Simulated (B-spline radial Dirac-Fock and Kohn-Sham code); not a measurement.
**Photoemission from Po at Cr Kα (5414.7 eV), detector at θ = 54.7°, φ = 180°**

System: the free polonium atom in the configuration [Xe] 4f14 5d10 6s2 6p4. Method: Dirac-Hartree-Slater photoionisation with a Latter tail; cross sections with all multipoles, angular parameters from the dipole term and its interference with E2. Computed with a radial B-spline solver. Thresholds are tabulated edges, those marked * orbital energies of the model. For linearly polarised light dσ/dΩ = σ/(4π) [1 + β P₂(cos θ) + (δ + γ cos²θ) sin θ cos φ], with θ from the polarisation vector and φ the angle between the beam and the projection of the electron momentum on the plane normal to the polarisation. The dipole factor is 1 + βP₂ and the non-dipole term is the rest of the bracket. Open shells are filled statistically over j.

| subshell | threshold (eV) | σ (kb) | β | γ | δ | dipole factor | non-dipole term | dσ/dΩ (kb/sr) |
| --- | --- | --- | --- | --- | --- | --- | --- | --- |
| 3s | 4149.0 | 12.5 | 1.86 | 0.93 | -0.001 | 1.002 | -0.251 | 0.744 |
| 3p1/2 | 3854.0 | 18.6 | 1.45 | 0.24 | 0.022 | 1.001 | -0.084 | 1.36 |
| 3p3/2 | 3302.0 | 40.5 | 1.53 | -0.02 | 0.014 | 1.001 | -0.006 | 3.21 |
| 3d3/2 | 2798.0 | 44.3 | 1.23 | 0.14 | 0.081 | 1.001 | -0.105 | 3.16 |
| 3d5/2 | 2683.0 | 59.6 | 1.22 | 0.25 | 0.077 | 1.001 | -0.130 | 4.13 |
| 4s | 995.0 | 4.04 | 1.89 | 0.12 | -0.003 | 1.002 | -0.031 | 0.312 |
| 4p1/2 | 851.0 | 5.10 | 1.69 | 0.00 | -0.007 | 1.001 | +0.007 | 0.409 |
| 4p3/2 | 705.0 | 9.98 | 1.74 | -0.02 | 0.010 | 1.002 | -0.004 | 0.792 |
| 4d3/2 | 500.0 | 8.08 | 1.40 | 0.52 | 0.071 | 1.001 | -0.199 | 0.516 |
| 4d5/2 | 473.0 | 10.8 | 1.31 | 0.58 | 0.072 | 1.001 | -0.217 | 0.674 |
| 4f5/2 | 184.0 | 1.98 | 0.94 | 1.07 | 0.238 | 1.001 | -0.487 | 0.0809 |
| 4f7/2 | 184.0 | 2.45 | 0.91 | 1.09 | 0.243 | 1.001 | -0.495 | 0.0985 |
| 5s | 177.0 | 0.946 | 1.89 | 0.03 | -0.003 | 1.002 | -0.007 | 0.0749 |
| 5p1/2 | 132.0 | 1.07 | 1.71 | 0.02 | -0.008 | 1.002 | +0.002 | 0.0853 |
| 5p3/2 | 104.0 | 2.00 | 1.76 | 0.02 | 0.010 | 1.002 | -0.013 | 0.157 |
| 5d3/2 | 41.47* | 1.13 | 1.41 | 0.57 | 0.068 | 1.001 | -0.211 | 0.0707 |
| 5d5/2 | 37.74* | 1.47 | 1.31 | 0.63 | 0.070 | 1.001 | -0.228 | 0.0907 |
| 6s | 19.81* | 0.141 | 1.89 | 0.02 | -0.003 | 1.002 | -0.003 | 0.0112 |
| 6p1/2 | 9.81* | 0.0749 | 1.71 | 0.02 | -0.008 | 1.002 | +0.001 | 0.00597 |
| 6p3/2 | 7.07* | 0.117 | 1.77 | 0.02 | 0.010 | 1.002 | -0.015 | 0.00918 |
